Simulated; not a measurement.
A set of 12 reactions (ligand exchange), with CCSD(T)/CBS values in kJ/mol:

```csv
reaction,ΔE
`CO[SiH2][Si](O)(O)F` + `C[SeH]` → `CO[SiH2][Se]C` + `O[SiH](O)F`,-91.0
`[AlH2][O]C=S` + `BN` → `B[NH][AlH2]` + `OC=S`,57.4
`[AlH2][CH]1[SiH2]B1[SiH3]` + `CBN` → `CB[NH][AlH2]` + `[SiH3]B1C[SiH2]1`,15.4
`C[NH][SnH2][F]` + `OC(F)(F)F` → `[F][SnH2][O]C(F)(F)F` + CH₃NH₂,-34.7
`[F][GeH]([AlH2])[SiH3]` + `N[SiH](N)O` → `N[SiH](N)O[SiH3]` + `[F][GeH2][AlH2]`,-84.6
`CO[SiH2][AlH2]` + `C[SiH](N)Cl` → `C[SiH](Cl)[NH][AlH2]` + `CO[SiH3]`,-115.4
`[OH][SbH][NH][SiH3]` + `CNCF` → `CN([SiH3])CF` + `[NH2][SbH][OH]`,22.0
`[CH3][GeH2][TeH]` + CH₃OH → `C[O][GeH2][CH3]` + H₂Te,41.1
`[SiH3][O][In]([SH])[O][SiH3]` + `SS` → `[SiH3]SS` + `[OH][In]([SH])[O][SiH3]`,44.4
`C[O][GeH2][AlH2]` + `BN` → `B[NH][AlH2]` + `C[O][GeH3]`,-62.6
`[AlH2][SiH2]S` + `[OH][AlH][SiH3]` → `[AlH2][SiH2][O][AlH][SiH3]` + H₂S,-91.4
`B/C=C1\O[SiH2]1` + `[NH2][GeH3]` → `B[NH][GeH3]` + `C=C1O[SiH2]1`,-108.4
```

Isolated molecules relaxed with PBE0-D4/def2-TZVP; ΔE leaves out vibrations. CCSD(T)/CBS adds triple-zeta CCSD(T) − MP2 to the extrapolated MP2 energy (def2 sets, frozen cores). This one scheme is used for every species. Functionals use def2-TZVPP. B3LYP here is the variant with VWN-RPA as its local correlation; programs differ in this. def2 core potentials past Kr. For Ge, In, Sb, Se, Sn, Te outer-core shells are correlated without core-valence functions, which leaves a few kJ/mol of doubt a bond. Scalar relativity is left out up to krypton. One conformer a species, not always the lowest. Close contacts that the SMILES don't draw, and that count in the energies: H···Al 1.99 Å in `[AlH2][CH]1[SiH2]B1[SiH3]`; H···Al 1.95 Å in `CB[NH][AlH2]`; H···Al 1.82 Å in `[AlH2][SiH2][O][AlH][SiH3]`.

Problem. Give the mean, mean absolute and largest difference (level minus CCSD(T)/CBS, kJ/mol) for: PBE0-D4, B3LYP-D4, ωB97M-V, r2SCAN, PBE0, B3LYP, MP2/def2-TZVPP, SCS-MP2/def2-TZVPP, CCSD/def2-TZVPP, CCSD(T)/def2-TZVPP, HF/def2-QZVPP, HF/CBS(def2), MP2/CBS(def2), CCSD/CBS(def2). (Best estimate.)

Solution. Computed: 
| level | mean | mean absolute | largest |
| --- | --- | --- | --- |
| PBE0-D4 | 4.5 | 7.9 | 16.1 |
| B3LYP-D4 | 1.7 | 3.6 | 9.5 |
| ωB97M-V | -1.4 | 1.9 | -4.7 |
| r2SCAN | 0.3 | 4.5 | -11.4 |
| PBE0 | 5.3 | 7.7 | 18.0 |
| B3LYP | 3.4 | 5.8 | 26.1 |
| MP2/def2-TZVPP | -2.2 | 3.7 | -11.2 |
| SCS-MP2/def2-TZVPP | -2.4 | 5.4 | -11.4 |
| CCSD/def2-TZVPP | -0.1 | 3.9 | -9.2 |
| CCSD(T)/def2-TZVPP | -0.6 | 2.2 | -8.7 |
| HF/def2-QZVPP | 0.6 | 14.4 | 46.4 |
| HF/CBS(def2) | 0.5 | 14.6 | 46.1 |
| MP2/CBS(def2) | -1.7 | 4.5 | -11.8 |
| CCSD/CBS(def2) | 0.5 | 2.0 | 7.7 |

The largest T1 diagnostic in the set is 0.018, for `[AlH2][O]C=S` (customary mark 0.02).

CCSD(T)/CBS is a level of theory with its own doubt, and the functionals carry their triple-zeta basis error, so these figures describe this set and don't rank the functionals.

Wall times of runs on species here (3 to 14 atoms): PBE0-D4/def2-TZVPP single point (46 runs), 0.25 to 9.5 s each on 2 to 4 threads, plus one NVIDIA H100 GPU for 4 of the runs; B97M-V/def2-TZVPP single point (36 runs), 0.55 to 17 s each on 2 to 4 threads; wB97M-V/def2-TZVPP single point (46 runs), 0.7 to 22 s each on 2 to 4 threads, plus one NVIDIA H100 GPU for 4 of the runs; CCSD(T)/def2-QZVPP single point (7 runs), 3 to 87 s each on 2 threads, plus one NVIDIA H100 GPU for one of the runs; PBE0-D4/def2-TZVP relaxation (46 runs), 0.6 s to 2.4 min each on 2 to 4 threads, plus one NVIDIA H100 GPU for 6 of the runs; PBE0-D4/def2-TZVP vibrational analysis (36 runs), 1.5 s to 5 min each on 2 to 4 threads, plus one NVIDIA H100 GPU for one of the runs. They ran on various AMD EPYC, Arm Neoverse and Intel Xeon processors (where recorded). Some hosts and some GPUs were shared, so the times are rough. The program was a development build.
